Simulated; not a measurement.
The inner images of a band of CH₄Cl₂Sn (8 atoms, charge 0, multiplicity 1) are given out of order.

Level of theory: RKS revPBE/def2-SVP.

Initial state:

```xyz
8
Properties=species:S:1:pos:R:3
Sn 0.322 -0.063 -0.011
Cl 0.616 -0.185 2.353
H 1.895 0.152 -0.698
Cl -0.901 1.935 -0.462
C -0.900 -1.745 -0.625
H -1.439 -2.120 0.265
H -1.619 -1.394 -1.390
H -0.251 -2.539 -1.041
```

Final state:

```xyz
8
Properties=species:S:1:pos:R:3
Sn 0.676 -0.315 -1.290
Cl 1.501 -0.214 1.552
H 0.626 0.767 1.212
Cl -0.521 1.668 -0.227
C -0.931 -1.777 -0.768
H -1.490 -1.459 0.134
H -1.643 -1.845 -1.620
H -0.496 -2.785 -0.602
```

Q: Put them in order from the first end to the last, with their energies above the first end.
A.
```xyz
8
Properties=species:S:1:pos:R:3
Sn 0.346 -0.110 -1.328
Cl 1.631 -0.433 1.622
H 1.847 0.848 1.664
Cl -1.127 1.689 -0.544
C -1.058 -1.776 -0.809
H -1.634 -1.544 0.109
H -1.773 -1.900 -1.650
H -0.509 -2.732 -0.673
```
B.
```xyz
8
Properties=species:S:1:pos:R:3
Sn 0.319 -0.032 -0.213
Cl 1.050 -0.351 2.093
H 1.979 0.351 -0.152
Cl -1.171 1.836 -0.414
C -0.950 -1.734 -0.706
H -1.623 -1.782 0.173
H -1.545 -1.592 -1.628
H -0.338 -2.654 -0.763
```
C.
```xyz
8
Properties=species:S:1:pos:R:3
Sn 0.501 -0.238 -1.339
Cl 1.687 -0.274 1.631
H 1.148 0.913 1.568
Cl -0.778 1.661 -0.396
C -1.011 -1.803 -0.817
H -1.619 -1.512 0.061
H -1.691 -1.928 -1.690
H -0.514 -2.777 -0.628
```
D.
```xyz
8
Properties=species:S:1:pos:R:3
Sn 0.268 0.096 -0.927
Cl 1.493 -0.271 1.941
H 2.089 0.236 0.882
Cl -1.420 1.773 -0.406
C -1.012 -1.720 -0.779
H -1.637 -1.707 0.135
H -1.681 -1.736 -1.666
H -0.378 -2.631 -0.790
```
E.
```xyz
8
Properties=species:S:1:pos:R:3
Sn 0.333 -0.059 -0.047
Cl 0.813 -0.327 2.275
H 1.902 0.309 -0.662
Cl -1.044 1.869 -0.353
C -0.909 -1.734 -0.646
H -1.648 -1.862 0.167
H -1.429 -1.504 -1.595
H -0.297 -2.651 -0.747
```
F.
```xyz
8
Properties=species:S:1:pos:R:3
Sn 0.234 0.060 -1.177
Cl 1.441 -0.351 1.765
H 2.356 0.522 1.470
Cl -1.470 1.702 -0.556
C -1.037 -1.745 -0.812
H -1.653 -1.619 0.101
H -1.728 -1.863 -1.675
H -0.421 -2.663 -0.726
```
G.
```xyz
8
Properties=species:S:1:pos:R:3
Sn 0.318 0.025 -0.528
Cl 1.280 -0.292 1.962
H 1.888 0.253 0.334
Cl -1.250 1.846 -0.393
C -0.972 -1.740 -0.728
H -1.622 -1.767 0.167
H -1.582 -1.636 -1.646
H -0.338 -2.646 -0.778
```

A: E (+0.02 eV), B (+0.64 eV), G (+1.52 eV), D (+0.89 eV), F (+0.77 eV), A (+0.75 eV), C (+0.67 eV).

The run took 2.9 min on 2 threads of Arm Neoverse V2, with other jobs on the host, peak memory 0.14 GiB.
